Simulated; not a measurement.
Name a neutral molecule of C, Cu and H with ideal-gas entropy at 298 K and 1 bar (rigid rotor, harmonic PBE0-D4/def2-TZVP) between 315 and 331 J/(mol·K) and HOMO energy (PBE0/def2-TZVPP) between -6.55 and -6.25 eV (PBE0-D4/def2-TZVP geometry).

`[Cu][c]1ccccc1` (329 J/(mol·K), -6.40 eV). Other molecules can fit too; these were computed, each in one conformer that needn't be the lowest.

Wall-clock time of a run on this molecule: PBE0-D4/def2-TZVP vibrational analysis, 3.6 min. It ran on one NVIDIA H100 GPU, with 2 threads of AMD EPYC 7R13. Shared host and GPU; development build.
